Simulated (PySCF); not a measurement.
Ga(OH)3(NH3) (GaH₆NO₃), SMILES N.[OH][Ga]([OH])[OH] (of its parts, which are bonded in the computed structure), neutral, multiplicity 1.

Coordinates come from a B3LYP-D3(BJ)/def2-SVP optimisation. The structure was generated by enumeration; whether it is a known compound was not checked. Other conformers were not sampled.

These are C-PCM-PBE0/def2-SVP (PySCF 2.14.0) values and carry that method's errors.

The values are the electrostatic part of the solvation free energy, E(continuum) − E(gas) at the gas-phase geometry, in a cavity of scaled van der Waals radii (PySCF's table); cavitation and dispersion terms are not included. A continuum can't describe solvent molecules that bind to the metal. In vacuum the orbital gap is 7.92 eV. The dipole moment in vacuum is 3.20 D.

Computed values in water (ε = 78.36), acetone (ε = 20.49), ethylethanoate (ε = 5.99):
| solvent | ε | ΔG(elec) (kcal/mol) | dipole (D) | gap (eV) |
|---|---|---|---|---|
| water | 78.36 | -17.9 | 3.64 | 8.38 |
| acetone | 20.49 | -17.2 | 3.62 | 8.37 |
| ethylethanoate | 5.99 | -14.9 | 3.56 | 8.35 |
